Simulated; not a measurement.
Consider the redistribution: `CBCN` + `[CH3][InH]/[CH]=C\F` → `NCB/C=C/F` + `[CH3][InH][CH3]`.

Program: an electronic-structure code. Geometries: PBE0-D4/def2-TZVP. ΔE: electronic, gas phase. CCSD(T)/CBS adds triple-zeta CCSD(T) − MP2 to the extrapolated MP2 energy (def2 sets, frozen cores). Double bonds are as drawn, so ΔE can hold a change between cis and trans. DFT in def2-TZVPP. Elements past krypton have def2 core potentials. For In outer-core shells are correlated without core-valence functions, which leaves a few kJ/mol of doubt a bond. Each species was taken in one conformer, which may not be the lowest.

`CBCN`:

Z-matrix (Å, degrees):
```
C
B 1 1.557
H 1 1.093 2 115.2
H 1 1.100 2 107.2 3 -119.7
H 1 1.094 2 112.2 3 125.9
C 2 1.555 1 121.9 3 6.6
H 2 1.205 1 118.9 3 -171.7
N 6 1.451 2 116.5 1 166.8
H 6 1.099 2 109.3 1 41.5
H 6 1.114 2 102.1 1 -67.8
H 8 1.011 6 110.9 2 41.7
H 8 1.011 6 112.2 2 162.3
```

`[CH3][InH]/[CH]=C\F`:

Z-matrix (Å, degrees):
```
C
In 1 2.145
H 1 1.092 2 109.9
H 1 1.089 2 110.6 3 -120.8
H 1 1.092 2 110.0 3 118.3
C 2 2.143 1 121.4 3 119.5
H 2 1.731 1 123.3 3 -60.5
C 6 1.320 2 124.3 1 0.0
H 6 1.086 2 121.3 1 -180.0
F 8 1.346 6 122.7 2 -0.0
H 8 1.087 6 127.3 2 -180.0
```

`NCB/C=C/F`:

Cartesian coordinates in Å:
```
N -1.393 -0.300 -2.164
C -0.204 0.068 -1.392
B -0.188 -0.090 0.165
C 1.035 0.288 1.002
C 0.970 0.124 2.321
F 1.969 0.418 3.144
H -2.191 0.233 -1.837
H -1.625 -1.271 -1.993
H 0.657 -0.485 -1.800
H 0.056 1.110 -1.633
H -1.153 -0.519 0.744
H 1.960 0.685 0.588
H 0.107 -0.261 2.856
```

`[CH3][InH][CH3]`:

```xyz
10

C     0.493   -0.406    1.766
In    0.440    0.700   -0.088
C    -0.775   -0.046   -1.710
H    -0.510   -0.451    2.198
H     0.814   -1.433    1.578
H     1.167    0.047    2.493
H     1.356    2.163   -0.270
H    -0.726    0.599   -2.587
H    -1.816   -0.125   -1.388
H    -0.443   -1.048   -1.991
```

**Question.** Is it downhill or uphill in electronic energy at CCSD(T)/CBS, and by how much? (Estimate.)

**Answer.** The calculation gave: Downhill: ΔE = -0.04 eV.

**Question.** What do these levels give: r2SCAN, PBE0, HF/def2-TZVPP, MP2/def2-QZVPP, HF/CBS(def2), MP2/CBS(def2)? (An estimate is asked.)

**Answer.** The program gave: r2SCAN -0.08, PBE0 -0.09, HF/def2-TZVPP -0.04, MP2/def2-QZVPP -0.05, HF/CBS(def2) -0.04, MP2/CBS(def2) -0.05 eV.

Largest T1 diagnostic among the species: 0.013.

Wall times of runs on species here (10 to 13 atoms): PBE0-D4/def2-TZVPP single point (4 runs), 1.9 to 4.2 s each; MP2/def2-QZVPP single point (4 runs), 13 to 31 s each; PBE0-D4/def2-TZVP relaxation (4 runs), 11 s to 2.5 min each; PBE0-D4/def2-TZVP vibrational analysis (3 runs), 85 s to 3.4 min each; CCSD(T)/def2-TZVPP single point (4 runs), 32 s to 8.6 min each. They ran on 2 to 4 threads of Arm Neoverse V1 or Arm Neoverse V2 (where recorded). Some hosts were shared with other jobs. The program was a development build.
